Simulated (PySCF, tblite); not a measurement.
Compound: C2H4BrFSi2.
Geometry (GFN2-xTB, Å), atoms numbered from 1 in this order:
```xyz
10
C2H4BrFSi2 angstrom
C      2.736   -0.372   -0.361
C      1.623    0.084   -0.410
Si    -0.089    0.783   -0.419
Br     0.080    2.662    0.822
Si    -1.658   -0.605    0.543
F     -1.869   -1.768   -0.553
H      3.711   -0.766   -0.329
H     -0.323    1.309   -1.766
H     -1.221   -1.304    1.744
H     -2.982   -0.019    0.706
```

Jobs on this species (10 atoms, 88 electrons) with PySCF (density fitting) and tblite. Hardware of each: Arm Neoverse N1, one thread, shared host. The host was shared with other jobs, so the times are rough.

| level and settings | work | basis functions | SCF cycles | wall time |
| --- | --- | --- | --- | --- |
| wB97X-D/def2-SVPD | 8 singlets by full TDDFT, 3 Tamm–Dancoff triplets, polarisability, density and orbital grids written | 184 | ? | ? |
| GFN2-xTB | L-BFGS relaxation | – | – | – |
| PBE0/pcSseg-1 | shieldings, charges and field gradients | 160 | 13 | 35 s |
| GFN2-xTB | Hessian by finite differences | – | – | – |

Fill in the missing figures.

- wB97X-D/def2-SVPD; 8 singlets by full TDDFT, 3 Tamm–Dancoff triplets, polarisability, density and orbital grids written: 69 s, 13 SCF cycles
